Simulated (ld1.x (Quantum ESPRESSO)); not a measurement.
# Logarithmic derivatives: Fr, TM

- Element: Fr (Z = 87)
- Generator: ld1.x (Quantum ESPRESSO) 7.5
- Type: norm-conserving Troullier–Martins (Kleinman–Bylander form)
- Functional: LDA (PZ)
- Relativity: scalar-relativistic
- Frozen core: [Rn]
- Valence charge: 1
- Reference configuration: 6d0 7s0.5 7p0 (charge +0.5)
- Partial waves: 7p (bound, empty): rc 3.60 bohr; 6d (bound, empty): rc 3.85 bohr; 7s (bound): rc 3.70 bohr
- Local potential: the s channel
- Core correction: a·sin(br)/r model core inside 2.50 bohr

The phase is arctan(r·u′/u) with u = r·R(r), unwrapped; energies in Ry, scanned from -2 to 5 Ry. A pole is an energy at which the radial function vanishes at the test radius. The pseudo phase is shifted by a multiple of π to meet the all-electron one at the reference energy, and phase errors are pseudo minus all-electron; the curves can meet again beyond the range given. Levels narrower than the energy grid can be missing from the lists of poles.

| channel | radius (bohr) | reference energy (Ry) | poles, all-electron | poles, pseudo | unbroken range about the reference energy with phases within 0.05 rad | phase error 1 Ry above the reference energy (rad) |
| --- | --- | --- | --- | --- | --- | --- |
| s | 4.22 | -0.31 | 0.77, 4.62 | 0.56, 2.09, 4.95 | below 0.5 | -0.072 |
| p | 4.22 | -0.15 | -1.02, 1.68 | -1.31, 1.12, 4.38 | -0.8 to 0.1 | -0.128 |
| d | 4.22 | -0.16 | 0.37, 3.22 | 0.39, 4.03 | below 0.9 | +0.035 |

Note: ghost state, extra bound levels that the all-electron valence spectrum of the same l lacks: p at -18.8 eV. A true bound ghost makes a file unfit for plane-wave use.

Phases in the d channel:

| E (Ry) | all-electron | pseudo |
| --- | --- | --- |
| -2.00 | 1.391 | 1.392 |
| -1.76 | 1.377 | 1.378 |
| -1.52 | 1.359 | 1.360 |
| -1.28 | 1.334 | 1.336 |
| -1.04 | 1.299 | 1.300 |
| -0.80 | 1.240 | 1.242 |
| -0.56 | 1.119 | 1.122 |
| -0.32 | 0.721 | 0.723 |
| -0.08 | -0.850 | -0.848 |
| 0.16 | -1.423 | -1.417 |
| 0.40 | -1.585 | -1.573 |
| 0.64 | -1.680 | -1.659 |
| 0.88 | -1.770 | -1.730 |
| 1.12 | -1.900 | -1.813 |
| 1.36 | -2.198 | -1.940 |
| 1.60 | -3.236 | -2.215 |
| 1.84 | -4.182 | -3.022 |
| 2.08 | -4.447 | -4.001 |
| 2.32 | -4.556 | -4.346 |
| 2.56 | -4.618 | -4.486 |
| 2.80 | -4.660 | -4.561 |
| 3.04 | -4.692 | -4.609 |
| 3.28 | -4.718 | -4.643 |
| 3.52 | -4.743 | -4.669 |
| 3.76 | -4.769 | -4.691 |
| 4.00 | -4.797 | -4.710 |
| 4.24 | -4.831 | -4.728 |
| 4.48 | -4.881 | -4.746 |
| 4.72 | -4.964 | -4.765 |
| 4.96 | -5.151 | -4.786 |

The calculation behind this took 2.1 s of wall time on one thread (processor not recorded).
